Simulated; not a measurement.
All-electron atom: Bi XVI in [Xe] 4f14.

Calculated with a radial shooting solver on a logarithmic mesh with Libxc functionals: Dirac Kohn-Sham, PBE, spin-unpolarised, spherical densities, finite nucleus; Fermi nuclear charge, rms radius 5.5211 fm.

Energy parts (hartree):
total: -21504.2110
kinetic: 25130.1964
electron-nucleus: -53745.8012
Hartree: 7498.8067
exchange-correlation: -387.4128

Orbitals (lengths in bohr, moments of r in powers of bohr; r(90%) holds 90 % of the orbital's charge):
| orbital | occ. | eigenvalue (hartree) | r(90%) |
|---|---|---|---|
| 1s1/2 | 2 | -3335.227 | 0.0290 |
| 2s1/2 | 2 | -607.9560 | 0.103 |
| 2p1/2 | 2 | -584.8434 | 0.0902 |
| 2p3/2 | 4 | -499.5988 | 0.102 |
| 3s1/2 | 2 | -155.0495 | 0.252 |
| 3p1/2 | 2 | -144.5483 | 0.244 |
| 3p3/2 | 4 | -125.4442 | 0.266 |
| 3d3/2 | 4 | -108.1532 | 0.240 |
| 3d5/2 | 6 | -104.0990 | 0.247 |
| 4s1/2 | 2 | -43.89387 | 0.539 |
| 4p1/2 | 2 | -39.30928 | 0.547 |
| 4p3/2 | 4 | -34.57814 | 0.595 |
| 4d3/2 | 4 | -27.09409 | 0.615 |
| 4d5/2 | 6 | -26.20612 | 0.631 |
| 4f5/2 | 6 | -16.47238 | 0.676 |
| 4f7/2 | 8 | -16.26438 | 0.684 |
| 5s1/2 | 2 | -15.96164 | 1.11 |
| 5p1/2 | 2 | -14.25787 | 1.17 |
| 5p3/2 | 4 | -13.15055 | 1.25 |

The highest occupied level is 5p3/2 at -357.84 eV. The electron density at the nucleus is 2.969e+06 e/bohr^3. The density falls to 0.001 e/bohr^3 at r = 1.94 bohr. For comparison, the ionisation energy in NIST's Atomic Spectra Database is 370 eV (semi-empirical). In exact Kohn-Sham theory the highest level is minus the ionisation energy, but local and semilocal functionals leave it too shallow, through self-interaction and a potential that decays too fast; potentials with the right tail come closer.

Time and hardware: the calculation behind this took 0.15 s of wall time on one thread (processor not recorded).
